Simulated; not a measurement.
Reactions of `[CH3][Al]([OH])[F]`.

Isolated molecules relaxed with PBE0-D4/def2-TZVP; ΔE leaves out vibrations. CBS: MP2 limit from def2 TZ/QZ plus the TZ coupled-cluster correction, frozen cores. This one scheme is used for every species. Functionals use def2-TZVPP. B3LYP here is the variant with VWN-RPA as its local correlation; programs differ in this. For Ge, Se outer-core shells are correlated without core-valence functions, which leaves a few kJ/mol of doubt a bond. Scalar relativity is left out up to krypton. One conformer a species, not always the lowest.

| reaction | B2PLYP (kJ/mol) | B3LYP-D4 (kJ/mol) |
| --- | --- | --- |
| `[CH3][Al]([OH])[F]` + `FB(S)[SiH2][SiH3]` → `[OH][Al]([F])[SiH3]` + `C[SiH2]B(F)S` | 8 | 8 |
| `[CH3][Al]([OH])[F]` + `[SiH3]S` → `[CH3][Al]([F])[S][SiH3]` + H₂O | 29 | 24 |
| `[CH3][Al]([OH])[F]` + H₂Se → `[OH][Al]([F])[SeH]` + CH₄ | -112 | -110 |
| `[CH3][Al]([OH])[F]` + CH₃OH → `C[O][Al]([OH])[F]` + CH₄ | -130 | -129 |
| `[CH3][Al]([OH])[F]` + `O=C/C=C\O` → `[CH3][Al-]1([OH])[O]C=CC=[O+]1` + H–F | -52 | -61 |
| `[CH3][Al]([OH])[F]` + `[OH][GeH3]` → `[CH3][Al]([F])[O][GeH3]` + H₂O | -14 | -15 |

(1) Give the CCSD(T)/CBS values in the same order. (Best estimate.)

Largest T1 diagnostic: 0.018, for `O=C/C=C\O`.

## Answers

(1) The calculation gave: 6, 16, -115, -126, -63, -19 kJ/mol.

Wall-clock times of runs on species here: PBE0-D4/def2-TZVP vibrational analysis (15 runs), 0.8 s to 4 min each. They ran on 2 to 4 threads of various AMD EPYC, Arm Neoverse and Intel Xeon processors (where recorded), plus one NVIDIA H100 GPU for one of the runs. Some shared hosts and GPUs; development build.
